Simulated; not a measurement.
The aim was a calculation of C4H9Cl3Sn, charge -1, doublet, at the geometry of the source list (a state made from the parent by changing its charge; the spin is typed, not shown lowest) (all electrons, no relativity) (a gas-phase anion, which may not be bound at this level) with B3LYP/STO-3G run with an electronic-structure code.

Here is a job for the program.
Input:
```yaml
crystal:
  periodic: [false, false, false]
  atoms:
    - {symbol: C, position_ang: [-2.55570000, 0.21460000, 0.05930000]}
    - {symbol: C, position_ang: [-1.07930000, 0.34140000, -0.29060000]}
    - {symbol: C, position_ang: [-0.31020000, -0.93140000, 0.04990000]}
    - {symbol: C, position_ang: [1.08890000, -0.96070000, -0.48800000]}
    - {symbol: Sn, position_ang: [2.46520000, 0.66390000, 0.34860000]}
    - {symbol: Cl, position_ang: [2.88530000, 2.37870000, -1.19710000]}
    - {symbol: Cl, position_ang: [1.72010000, 1.73630000, 2.30180000]}
    - {symbol: Cl, position_ang: [4.57080000, -0.20270000, 0.90680000]}
    - {symbol: H, position_ang: [-3.03530000, -0.54530000, -0.55730000]}
    - {symbol: H, position_ang: [-3.06480000, 1.16040000, -0.09950000]}
    - {symbol: H, position_ang: [-2.67630000, -0.06830000, 1.10360000]}
    - {symbol: H, position_ang: [-0.64780000, 1.17620000, 0.26630000]}
    - {symbol: H, position_ang: [-0.97110000, 0.56080000, -1.35220000]}
    - {symbol: H, position_ang: [-0.30980000, -1.08030000, 1.13240000]}
    - {symbol: H, position_ang: [-0.83350000, -1.78830000, -0.39220000]}
    - {symbol: H, position_ang: [1.62230000, -1.87260000, -0.23250000]}
    - {symbol: H, position_ang: [1.13130000, -0.78260000, -1.55940000]}
basis:
  gaussian:
    orbitals: STO-3G
hamiltonian:
  xc: b3lyp
total_charge: -1
magnetization: {spin_polarized: true, initial_magnetization: 1}
scf: {max_iter: 200}
```

Output, abridged:

```
Error: invalid value for `basis.gaussian`: such a run doesn't read scf.max_iter; remove what it names
```

Why isn't this the intended calculation, and what should change?

A plane-wave key was typed in a Gaussian-basis run. The program stops before any SCF cycle: `Error: invalid value for 'basis.gaussian': such a run doesn't read scf.max_iter; remove what it names`. Mend: drop it.
```diff
 magnetization: {spin_polarized: true, initial_magnetization: 1}
-scf: {max_iter: 200}
```
The mended run converges to -7486.93813 Eh.
